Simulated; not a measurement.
def2 core potentials replace the inner electrons of In.

Species: As15In15H36 rod of 6 cages (charge 0, multiplicity 1).

All values below come from PBE-D3(BJ)/def2-SVP. No frequencies were computed at this level.

Input:
```yaml
crystal:
  periodic: [false, false, false]
  atoms:
    - { symbol: In, position_ang: [-0.7535, 2.2765, -0.7374] }
    - { symbol: As, position_ang: [-2.2685, 0.7615, 0.7776] }
    - { symbol: As, position_ang: [0.7615, 0.7615, -2.2524] }
    - { symbol: As, position_ang: [0.7615, 3.7915, 0.7776] }
    - { symbol: In, position_ang: [-3.7835, -0.7535, -0.7374] }
    - { symbol: In, position_ang: [-0.7535, -0.7535, -3.7674] }
    - { symbol: In, position_ang: [-0.7535, -0.7535, 2.2926] }
    - { symbol: In, position_ang: [2.2765, -0.7535, -0.7374] }
    - { symbol: In, position_ang: [2.2765, 2.2765, -3.7674] }
    - { symbol: In, position_ang: [2.2765, 2.2765, 2.2926] }
    - { symbol: In, position_ang: [2.2765, 5.3065, -0.7374] }
    - { symbol: As, position_ang: [-2.2685, -2.2685, -2.2524] }
    - { symbol: As, position_ang: [0.7615, -2.2685, 0.7776] }
    - { symbol: As, position_ang: [0.7615, 0.7615, 3.8076] }
    - { symbol: As, position_ang: [3.7915, 0.7615, 0.7776] }
    - { symbol: As, position_ang: [3.7915, 3.7915, -2.2524] }
    - { symbol: In, position_ang: [-0.7535, -3.7835, -0.7374] }
    - { symbol: In, position_ang: [5.3065, 2.2765, -0.7374] }
    - { symbol: As, position_ang: [-5.2985, -2.2685, 0.7776] }
    - { symbol: As, position_ang: [-2.2685, -2.2685, 3.8076] }
    - { symbol: As, position_ang: [3.7915, 3.7915, 3.8076] }
    - { symbol: As, position_ang: [3.7915, 6.8215, 0.7776] }
    - { symbol: In, position_ang: [-3.7835, -3.7835, -3.7674] }
    - { symbol: In, position_ang: [-3.7835, -3.7835, 2.2926] }
    - { symbol: In, position_ang: [5.3065, 5.3065, 2.2926] }
    - { symbol: As, position_ang: [-2.2685, -5.2985, 0.7776] }
    - { symbol: As, position_ang: [6.8215, 3.7915, 0.7776] }
    - { symbol: In, position_ang: [-6.8135, -3.7835, -0.7374] }
    - { symbol: As, position_ang: [-5.2985, -5.2985, -2.2524] }
    - { symbol: In, position_ang: [-3.7835, -6.8135, -0.7374] }
    - { symbol: H, position_ang: [-1.7754, 3.2984, -1.7593] }
    - { symbol: H, position_ang: [-3.1576, 1.6506, 1.6667] }
    - { symbol: H, position_ang: [-0.1276, 4.6806, 1.6667] }
    - { symbol: H, position_ang: [-4.8054, 0.2684, -1.7593] }
    - { symbol: H, position_ang: [0.2684, -1.7754, -4.7893] }
    - { symbol: H, position_ang: [-1.7754, 0.2684, -4.7893] }
    - { symbol: H, position_ang: [3.2984, -1.7754, -1.7593] }
    - { symbol: H, position_ang: [3.2984, 1.2546, -4.7893] }
    - { symbol: H, position_ang: [1.2546, 3.2984, -4.7893] }
    - { symbol: H, position_ang: [1.2546, 6.3284, -1.7593] }
    - { symbol: H, position_ang: [1.6506, -3.1576, 1.6667] }
    - { symbol: H, position_ang: [-0.1276, 1.6506, 4.6967] }
    - { symbol: H, position_ang: [1.6506, -0.1276, 4.6967] }
    - { symbol: H, position_ang: [4.6806, -0.1276, 1.6667] }
    - { symbol: H, position_ang: [4.6806, 4.6806, -3.1415] }
    - { symbol: H, position_ang: [0.2684, -4.8054, -1.7593] }
    - { symbol: H, position_ang: [6.3284, 1.2546, -1.7593] }
    - { symbol: H, position_ang: [-6.1876, -1.3794, 1.6667] }
    - { symbol: H, position_ang: [-3.1576, -1.3794, 4.6967] }
    - { symbol: H, position_ang: [-1.3794, -3.1576, 4.6967] }
    - { symbol: H, position_ang: [2.9024, 4.6806, 4.6967] }
    - { symbol: H, position_ang: [4.6806, 2.9024, 4.6967] }
    - { symbol: H, position_ang: [2.9024, 7.7106, 1.6667] }
    - { symbol: H, position_ang: [4.6806, 7.7106, -0.1115] }
    - { symbol: H, position_ang: [-2.7616, -4.8054, -4.7893] }
    - { symbol: H, position_ang: [-4.8054, -2.7616, -4.7893] }
    - { symbol: H, position_ang: [-4.8054, -4.8054, 3.3145] }
    - { symbol: H, position_ang: [6.3284, 6.3284, 3.3145] }
    - { symbol: H, position_ang: [-1.3794, -6.1876, 1.6667] }
    - { symbol: H, position_ang: [7.7106, 2.9024, 1.6667] }
    - { symbol: H, position_ang: [7.7106, 4.6806, -0.1115] }
    - { symbol: H, position_ang: [-7.8354, -2.7616, -1.7593] }
    - { symbol: H, position_ang: [-7.8354, -4.8054, 0.2845] }
    - { symbol: H, position_ang: [-6.1876, -6.1876, -3.1415] }
    - { symbol: H, position_ang: [-2.7616, -7.8354, -1.7593] }
    - { symbol: H, position_ang: [-4.8054, -7.8354, 0.2845] }
basis:
  gaussian: { orbitals: def2-svp }
hamiltonian:
  xc: pbe
  dispersion: d3bj
relax:
  max_steps: 150
  f_tol: 0.02
scf:
  lower_state_search: "off"
```

Output:

```
[...]
relax step   2: F+E_penalty+E_count = -990584.06800418 eV  Δ(F+E_penalty+E_count) = -2.323e0 eV  max|allowed force component| = 4.629e-1 eV/Å  Δτ_max = 0.1947 Å  (27 SCF iters, accepted)
these checks for a lower state are left out or cut short: stability, starts, cluster_reference, orbital_swaps, neighbouring_geometries, increment
12273 factors; their error is unknown
mean field -990579.92310268 eV, -36403.1407348361 hartree, gradient 5.4e-6 eV, S^2 0.000000; 0 other end points of the search recorded, 0 dependent functions left out
reference -990579.92328055 eV, -36403.1407413726 hartree; 423, 423 occupied and 627, 627 virtual orbitals, 12273 factors
relax step   3: F+E_penalty+E_count = -990584.84744814 eV  Δ(F+E_penalty+E_count) = -7.794e-1 eV  max|allowed force component| = 1.897e-1 eV/Å  Δτ_max = 0.1947 Å  (22 SCF iters, accepted)
these checks for a lower state are left out or cut short: stability, starts, cluster_reference, orbital_swaps, neighbouring_geometries, increment
12273 factors; their error is unknown
mean field -990580.15443512 eV, -36403.1492361464 hartree, gradient 2.1e-6 eV, S^2 0.000000; 0 other end points of the search recorded, 0 dependent functions left out
reference -990580.15461379 eV, -36403.1492427123 hartree; 423, 423 occupied and 627, 627 virtual orbitals, 12273 factors
relax step   4: F+E_penalty+E_count = -990585.01398084 eV  Δ(F+E_penalty+E_count) = -1.665e-1 eV  max|allowed force component| = 7.926e-2 eV/Å  Δτ_max = 0.1949 Å  (21 SCF iters, accepted)
these checks for a lower state are left out or cut short: stability, starts, cluster_reference, orbital_swaps, neighbouring_geometries, increment
12273 factors; their error is unknown
mean field evaluation 64: about -990580.2207 eV, gradient 2.9e-6 eV
mean field -990580.22074193 eV, -36403.1516728767 hartree, gradient 2.9e-6 eV, S^2 0.000000; 0 other end points of the search recorded, 0 dependent functions left out
reference -990580.22092126 eV, -36403.1516794669 hartree; 423, 423 occupied and 627, 627 virtual orbitals, 12273 factors
relax step   5: F+E_penalty+E_count = -990585.05383973 eV  Δ(F+E_penalty+E_count) = -3.986e-2 eV  max|allowed force component| = 5.483e-2 eV/Å  Δτ_max = 0.1671 Å  (20 SCF iters, accepted)
these checks for a lower state are left out or cut short: stability, starts, cluster_reference, orbital_swaps, neighbouring_geometries, increment
12273 factors; their error is unknown
mean field -990580.19990395 eV, -36403.1509070950 hartree, gradient 2.9e-6 eV, S^2 0.000000; 0 other end points of the search recorded, 0 dependent functions left out
reference -990580.20008319 eV, -36403.1509136820 hartree; 423, 423 occupied and 627, 627 virtual orbitals, 12273 factors
relax step   6: F+E_penalty+E_count = -990585.04326357 eV  Δ(F+E_penalty+E_count) = +1.058e-2 eV  max|allowed force component| = 1.652e-1 eV/Å  Δτ_max = 0.1141 Å  (21 SCF iters, rejected (line search))
these checks for a lower state are left out or cut short: stability, starts, cluster_reference, orbital_swaps, neighbouring_geometries, increment
12273 factors; their error is unknown
mean field -990580.22914064 eV, -36403.1519815235 hartree, gradient 1.4e-6 eV, S^2 0.000000; 0 other end points of the search recorded, 0 dependent functions left out
reference -990580.22932003 eV, -36403.1519881161 hartree; 423, 423 occupied and 627, 627 virtual orbitals, 12273 factors
relax step   7: F+E_penalty+E_count = -990585.06685070 eV  Δ(F+E_penalty+E_count) = -1.301e-2 eV  max|allowed force component| = 1.347e-2 eV/Å  Δτ_max = 0.0555 Å  (21 SCF iters, accepted)
these checks for a lower state are left out or cut short: stability, starts, cluster_reference, orbital_swaps, neighbouring_geometries, increment
12273 factors; their error is unknown
mean field -990580.23595251 eV, -36403.1522318552 hartree, gradient 1.6e-6 eV, S^2 0.000000; 0 other end points of the search recorded, 0 dependent functions left out
reference -990580.23613203 eV, -36403.1522384523 hartree; 423, 423 occupied and 627, 627 virtual orbitals, 12273 factors
relax step   8: F+E_penalty+E_count = -990585.07304552 eV  Δ(F+E_penalty+E_count) = -6.195e-3 eV  max|allowed force component| = 2.356e-2 eV/Å  Δτ_max = 0.0777 Å  (21 SCF iters, accepted)
these checks for a lower state are left out or cut short: stability, starts, cluster_reference, orbital_swaps, neighbouring_geometries, increment
12273 factors; their error is unknown
mean field evaluation 96: about -990580.2409 eV, gradient 1.1e-6 eV
mean field -990580.24093003 eV, -36403.1524147755 hartree, gradient 1.1e-6 eV, S^2 0.000000; 0 other end points of the search recorded, 0 dependent functions left out
reference -990580.24110946 eV, -36403.1524213696 hartree; 423, 423 occupied and 627, 627 virtual orbitals, 12273 factors
relax step   9: F+E_penalty+E_count = -990585.07590606 eV  Δ(F+E_penalty+E_count) = -2.861e-3 eV  max|allowed force component| = 2.467e-2 eV/Å  Δτ_max = 0.0474 Å  (23 SCF iters, accepted)
these checks for a lower state are left out or cut short: stability, starts, cluster_reference, orbital_swaps, neighbouring_geometries, increment
12273 factors; their error is unknown
mean field -990580.24181374 eV, -36403.1524472513 hartree, gradient 1.2e-6 eV, S^2 0.000000; 0 other end points of the search recorded, 0 dependent functions left out
reference -990580.24199326 eV, -36403.1524538486 hartree; 423, 423 occupied and 627, 627 virtual orbitals, 12273 factors
relax step  10: F+E_penalty+E_count = -990585.07856409 eV  Δ(F+E_penalty+E_count) = -2.658e-3 eV  max|allowed force component| = 2.320e-2 eV/Å  Δτ_max = 0.0741 Å  (23 SCF iters, accepted)
these checks for a lower state are left out or cut short: stability, starts, cluster_reference, orbital_swaps, neighbouring_geometries, increment
12273 factors; their error is unknown
mean field -990580.24362256 eV, -36403.1525137244 hartree, gradient 1.1e-6 eV, S^2 0.000000; 0 other end points of the search recorded, 0 dependent functions left out
reference -990580.24380205 eV, -36403.1525203204 hartree; 423, 423 occupied and 627, 627 virtual orbitals, 12273 factors
relax step  11: F+E_penalty+E_count = -990585.08062295 eV  Δ(F+E_penalty+E_count) = -2.059e-3 eV  max|allowed force component| = 1.454e-2 eV/Å  Δτ_max = 0.0528 Å  (23 SCF iters, accepted)
these checks for a lower state are left out or cut short: stability, starts, cluster_reference, orbital_swaps, neighbouring_geometries, increment
12273 factors; their error is unknown
mean field -990580.24145924 eV, -36403.1524342236 hartree, gradient 2.9e-6 eV, S^2 0.000000; 0 other end points of the search recorded, 0 dependent functions left out
reference -990580.24163864 eV, -36403.1524408164 hartree; 423, 423 occupied and 627, 627 virtual orbitals, 12273 factors
relax step  12: F+E_penalty+E_count = -990585.08129919 eV  Δ(F+E_penalty+E_count) = -6.762e-4 eV  max|allowed force component| = 1.901e-2 eV/Å  Δτ_max = 0.0200 Å  (22 SCF iters, accepted)
Total energy: -990585.08147859 eV, -36403.3303016543 hartree
Atom 0 at    -0.871066     2.291658    -1.039698 Å, force    -0.000741     0.003363    -0.003001 eV/Å
Atom 1 at    -2.330254     0.706383     0.537841 Å, force    -0.005636     0.000737     0.000921 eV/Å
Atom 2 at     0.779988     0.779988    -2.391481 Å, force    -0.002598    -0.002598     0.010980 eV/Å
Atom 3 at     0.810273     3.828314     0.605580 Å, force    -0.004114    -0.002938    -0.004541 eV/Å
Atom 4 at    -4.065446    -0.925822    -0.934996 Å, force     0.001880     0.004698    -0.002286 eV/Å
Atom 5 at    -0.855254    -0.855254    -3.975235 Å, force     0.000171     0.000171    -0.002525 eV/Å
Atom 6 at    -0.832271    -0.832271     2.015930 Å, force    -0.006197    -0.006197     0.005605 eV/Å
Atom 7 at     2.291658    -0.871066    -1.039698 Å, force     0.003363    -0.000741    -0.003001 eV/Å
Atom 8 at     2.241582     2.241582    -4.085269 Å, force     0.002395     0.002395    -0.006489 eV/Å
Atom 9 at     2.370877     2.370877     2.118139 Å, force    -0.000266    -0.000266     0.007899 eV/Å
Atom 10 at     2.304618     5.468285    -0.866321 Å, force    -0.009879     0.002234     0.001395 eV/Å
Atom 11 at    -2.344211    -2.344211    -2.307223 Å, force     0.002642     0.002642     0.003721 eV/Å
Atom 12 at     0.706383    -2.330254     0.537841 Å, force     0.000737    -0.005636     0.000921 eV/Å
Atom 13 at     0.785041     0.785041     3.569467 Å, force     0.003810     0.003810    -0.001953 eV/Å
Atom 14 at     3.828314     0.810273     0.605580 Å, force    -0.002938    -0.004114    -0.004541 eV/Å
Atom 15 at     3.782061     3.782061    -2.254996 Å, force     0.000439     0.000439     0.000966 eV/Å
Atom 16 at    -0.925821    -4.065446    -0.934996 Å, force     0.004698     0.001880    -0.002286 eV/Å
Atom 17 at     5.468285     2.304618    -0.866321 Å, force     0.002234    -0.009879     0.001395 eV/Å
Atom 18 at    -5.425492    -2.501236     0.730605 Å, force    -0.001613     0.008001     0.010002 eV/Å
Atom 19 at    -2.324412    -2.324412     3.619347 Å, force    -0.000816    -0.000816     0.010920 eV/Å
Atom 20 at     3.906400     3.906400     3.766957 Å, force    -0.001750    -0.001750     0.017165 eV/Å
Atom 21 at     3.958820     6.764309     0.983151 Å, force     0.019005     0.014260     0.000280 eV/Å
Atom 22 at    -3.924878    -3.924878    -3.921899 Å, force     0.001462     0.001462    -0.000305 eV/Å
Atom 23 at    -4.107074    -4.107074     2.346036 Å, force    -0.008794    -0.008794    -0.009258 eV/Å
Atom 24 at     5.675321     5.675321     2.728232 Å, force    -0.001201    -0.001201     0.001426 eV/Å
Atom 25 at    -2.501236    -5.425492     0.730605 Å, force     0.008001    -0.001613     0.010002 eV/Å
Atom 26 at     6.764309     3.958820     0.983151 Å, force     0.014260     0.019005     0.000280 eV/Å
Atom 27 at    -7.252994    -4.039303    -0.692353 Å, force    -0.001629     0.002961     0.006535 eV/Å
Atom 28 at    -5.310619    -5.310619    -2.047781 Å, force    -0.001196    -0.001196    -0.008248 eV/Å
Atom 29 at    -4.039303    -7.252994    -0.692353 Å, force     0.002961    -0.001629     0.006535 eV/Å
Atom 30 at    -1.774181     3.559016    -1.824762 Å, force     0.000535     0.000698     0.001539 eV/Å
Atom 31 at    -3.013975     1.618347     1.566277 Å, force     0.006562    -0.005485    -0.006214 eV/Å
Atom 32 at     0.088733     4.732378     1.614123 Å, force     0.008969    -0.005109    -0.007165 eV/Å
Atom 33 at    -5.070981     0.262454    -1.722166 Å, force     0.002193    -0.001112     0.001418 eV/Å
Atom 34 at     0.339285    -1.880368    -4.726292 Å, force    -0.000768     0.000209     0.000138 eV/Å
Atom 35 at    -1.880368     0.339285    -4.726293 Å, force     0.000209    -0.000768     0.000138 eV/Å
Atom 36 at     3.559016    -1.774181    -1.824762 Å, force     0.000698     0.000535     0.001539 eV/Å
Atom 37 at     3.514563     1.288299    -4.791762 Å, force    -0.000673     0.002588     0.002198 eV/Å
Atom 38 at     1.288299     3.514563    -4.791762 Å, force     0.002588    -0.000673     0.002198 eV/Å
Atom 39 at     1.522393     6.817626    -1.633748 Å, force     0.002760     0.001051     0.000875 eV/Å
Atom 40 at     1.618347    -3.013975     1.566277 Å, force    -0.005485     0.006562    -0.006214 eV/Å
Atom 41 at     0.044423     1.663680     4.576869 Å, force    -0.002253     0.002416     0.002573 eV/Å
Atom 42 at     1.663680     0.044423     4.576869 Å, force     0.002416    -0.002253     0.002573 eV/Å
Atom 43 at     4.732378     0.088733     1.614123 Å, force    -0.005109     0.008969    -0.007165 eV/Å
Atom 44 at     4.730689     4.730689    -2.999216 Å, force    -0.002383    -0.002383     0.003916 eV/Å
Atom 45 at     0.262454    -5.070981    -1.722166 Å, force    -0.001112     0.002193     0.001418 eV/Å
Atom 46 at     6.817626     1.522393    -1.633748 Å, force     0.001051     0.002760     0.000875 eV/Å
Atom 47 at    -6.168617    -1.553357     1.678380 Å, force     0.004331    -0.001999    -0.002023 eV/Å
Atom 48 at    -2.936473    -1.326950     4.606853 Å, force     0.002358    -0.001216    -0.005676 eV/Å
Atom 49 at    -1.326950    -2.936473     4.606853 Å, force    -0.001216     0.002358    -0.005676 eV/Å
Atom 50 at     3.019020     4.631370     4.776934 Å, force    -0.002818    -0.000730    -0.003478 eV/Å
Atom 51 at     4.631370     3.019020     4.776934 Å, force    -0.000730    -0.002818    -0.003478 eV/Å
Atom 52 at     3.175211     7.802148     1.788297 Å, force    -0.005080    -0.004134    -0.001042 eV/Å
Atom 53 at     4.833934     7.780812     0.247363 Å, force    -0.006709    -0.003624    -0.001297 eV/Å
Atom 54 at    -2.805215    -5.015458    -4.699674 Å, force    -0.004732    -0.000206    -0.000469 eV/Å
Atom 55 at    -5.015458    -2.805215    -4.699675 Å, force    -0.000206    -0.004732    -0.000469 eV/Å
Atom 56 at    -4.871455    -4.871455     3.710618 Å, force     0.003109     0.003109    -0.001583 eV/Å
Atom 57 at     6.613260     6.613260     3.842061 Å, force    -0.003440    -0.003440    -0.007208 eV/Å
Atom 58 at    -1.553357    -6.168617     1.678380 Å, force    -0.001999     0.004331    -0.002023 eV/Å
Atom 59 at     7.802148     3.175211     1.788297 Å, force    -0.004134    -0.005080    -0.001042 eV/Å
Atom 60 at     7.780812     4.833934     0.247363 Å, force    -0.003624    -0.006709    -0.001297 eV/Å
Atom 61 at    -8.085201    -2.876352    -1.691477 Å, force     0.003151    -0.007703     0.000483 eV/Å
Atom 62 at    -7.968135    -5.071173     0.521779 Å, force     0.000020     0.000832    -0.001025 eV/Å
Atom 63 at    -6.184950    -6.184950    -2.956692 Å, force    -0.000299    -0.000299    -0.005310 eV/Å
Atom 64 at    -2.876352    -8.085201    -1.691477 Å, force    -0.007703     0.003151     0.000483 eV/Å
Atom 65 at    -5.071173    -7.968135     0.521779 Å, force     0.000832     0.000020    -0.001025 eV/Å
Dipole moment:     3.893974     3.893974     3.592007 e Å
Checks for a lower state left out: stability, starts, cluster_reference, orbital_swaps, neighbouring_geometries, increment
```

Cost: roughly 70 core-minutes.
